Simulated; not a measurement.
All-electron atom: Db XI in [Rn] 5f9.

Calculated with a radial shooting solver on a logarithmic mesh with Libxc functionals: Dirac Kohn-Sham, PBE, spin-unpolarised, spherical densities, finite nucleus; open shells are shared between the two j in proportion to 2j + 1; Fermi nuclear charge, rms radius 5.96 fm (estimated from 0.836 A^(1/3) + 0.57 fm).

Energy parts (hartree):
| part | energy |
|---|---|
| total | -39690.6934 |
| kinetic | 53100.0877 |
| electron-nucleus | -106022.4829 |
| Hartree | 13841.5585 |
| exchange-correlation | -609.8567 |

Orbitals (lengths in bohr, moments of r in powers of bohr; r(90%) holds 90 % of the orbital's charge):
\begin{tabular}{lrrrrrrr}
orbital & occ. & eigenvalue (hartree) & <r^4> & r(90%) & <r> & <1/r> & small-component weight \\ \hline
1s1/2 & 2 & -5925.908 & 9.346e-08 & 0.0208 & 0.01106 & 159.1 & 1.75e-01 \\
2s1/2 & 2 & -1172.855 & 0.00001173 & 0.0729 & 0.04547 & 41.68 & 4.24e-02 \\
2p1/2 & 2 & -1139.006 & 6.345e-06 & 0.0621 & 0.03592 & 41.91 & 4.28e-02 \\
2p3/2 & 4 & -860.7871 & 0.00001576 & 0.0784 & 0.04810 & 26.61 & 3.38e-02 \\
3s1/2 & 2 & -313.0645 & 0.0004182 & 0.177 & 0.1195 & 14.85 & 1.48e-02 \\
3p1/2 & 2 & -296.9436 & 0.0003433 & 0.169 & 0.1111 & 14.82 & 1.48e-02 \\
3p3/2 & 4 & -230.6742 & 0.0006624 & 0.199 & 0.1328 & 10.75 & 1.22e-02 \\
3d3/2 & 4 & -205.4059 & 0.0004047 & 0.177 & 0.1136 & 10.65 & 1.21e-02 \\
3d5/2 & 6 & -193.2107 & 0.0004821 & 0.185 & 0.1197 & 9.961 & 1.15e-02 \\
4s1/2 & 2 & -90.59484 & 0.007987 & 0.368 & 0.2569 & 6.360 & 5.66e-03 \\
4p1/2 & 2 & -82.91523 & 0.007826 & 0.367 & 0.2530 & 6.265 & 5.57e-03 \\
4p3/2 & 4 & -64.51820 & 0.01388 & 0.423 & 0.2935 & 4.876 & 4.55e-03 \\
4d3/2 & 4 & -52.48180 & 0.01352 & 0.422 & 0.2860 & 4.706 & 4.32e-03 \\
4d5/2 & 6 & -49.32027 & 0.01563 & 0.438 & 0.2972 & 4.462 & 4.10e-03 \\
4f5/2 & 6 & -33.48214 & 0.01363 & 0.425 & 0.2778 & 4.237 & 3.75e-03 \\
4f7/2 & 8 & -32.57798 & 0.01459 & 0.432 & 0.2831 & 4.146 & 3.66e-03 \\
5s1/2 & 2 & -26.59284 & 0.1215 & 0.724 & 0.5143 & 2.924 & 2.06e-03 \\
5p1/2 & 2 & -23.29415 & 0.1360 & 0.746 & 0.5258 & 2.818 & 1.95e-03 \\
5p3/2 & 4 & -18.24909 & 0.2387 & 0.858 & 0.6060 & 2.287 & 1.56e-03 \\
5d3/2 & 4 & -13.39414 & 0.3295 & 0.933 & 0.6478 & 2.086 & 1.34e-03 \\
5d5/2 & 6 & -12.63831 & 0.3820 & 0.968 & 0.6724 & 1.990 & 1.26e-03 \\
5f5/2 & 3.85714 & -6.99897 & 0.8608 & 1.19 & 0.7955 & 1.626 & 8.84e-04 \\
5f7/2 & 5.14286 & -6.84825 & 0.9254 & 1.22 & 0.8104 & 1.592 & 8.56e-04 \\
6s1/2 & 2 & -8.75832 & 1.954 & 1.45 & 1.037 & 1.336 & 6.30e-04 \\
6p1/2 & 2 & -7.57686 & 2.519 & 1.55 & 1.101 & 1.245 & 5.61e-04 \\
6p3/2 & 4 & -6.40575 & 4.325 & 1.77 & 1.265 & 1.042 & 4.40e-04 \\
\end{tabular}

The highest occupied level is 6p3/2 at -174.31 eV. The electron density at the nucleus is 1.878e+07 e/bohr^3. For comparison, the ionisation energy in NIST's Atomic Spectra Database is 196 eV (theoretical). In exact Kohn-Sham theory the highest level is minus the ionisation energy, but local and semilocal functionals leave it too shallow, through self-interaction and a potential that decays too fast; potentials with the right tail come closer. Summed over all electrons, <r^2> = 30.01 bohr^2, which gives a Langevin (diamagnetic) susceptibility term of -23.8 x 10^-6 cm^3/mol.

Beside tabulated values, note that spin-unpolarised runs miss the spin-polarisation part of the exchange energy of open shells.

Timing: the calculation behind this took 0.14 s of wall time on one thread (processor not recorded).
